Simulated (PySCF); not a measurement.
B$_{2}$O$_{2}$, charge +1, doublet, at a GFN2-xTB geometry (a state made from the parent by changing its charge; the spin is typed, not shown lowest); PBE0/def2-SV(P) (PySCF).

A correct input:

PySCF was given this input:
```python
from pyscf import gto, scf, dft

mol = gto.M(
    atom='''
O    -0.00000000   -0.00000000   -2.00248556
B    -0.00000000   -0.00000000   -0.83812989
B     0.00000000    0.00000000    0.83812989
O     0.00000000    0.00000000    2.00248556
''',
    basis='def2-sv(p)',
    charge=1,
    spin=1,
    verbose=4,
)

mf = dft.UKS(mol)
mf.xc = 'pbe0'
mf.kernel()
mf.analyze()
```

It converges to -199.29223 Eh.

Edit:
```diff
-B    -0.00000000   -0.00000000   -0.83812989
+Bx    -0.00000000   -0.00000000   -0.83812989
```

Question: What does the program do after this edit?

Answer: The element symbol of atom 2 was typed as Bx. The program stops before any SCF cycle: `RuntimeError: Unsupported atom symbol BX`.

Edit:
```diff
 mf.xc = 'pbe0'
+mf.grids.level = 0
 mf.kernel()
```

Question: What happens when this is run?

Answer: grids.level = 0 is too coarse. The run ends without an error, but with the wrong result: -199.25095 Eh against -199.29223 Eh for the correct input (25.90 kcal/mol). Signs: electrons on the grid 24.982 in place of 25.000.

Edit:
```diff
 mf.xc = 'pbe0'
+mf.max_cycles = 200
+mf.conv_tol = 1e-2
 mf.kernel()
```

Question: What happens when this is run?

Answer: mf.max_cycles is no attribute (max_cycle is), and conv_tol is loose. The run ends without an error, but with the wrong result: -199.29072 Eh against -199.29223 Eh for the correct input (0.95 kcal/mol).

Edit:
```diff
-B    -0.00000000   -0.00000000   -0.83812989
+B    -0.00000000   -0.00000000
```

Question: Predict the outcome of the edited job.

Answer: The z coordinate of atom 2 was lost. The program stops before any SCF cycle: `ValueError: Coordinates error in B    -0.00000000   -0.00000000`.
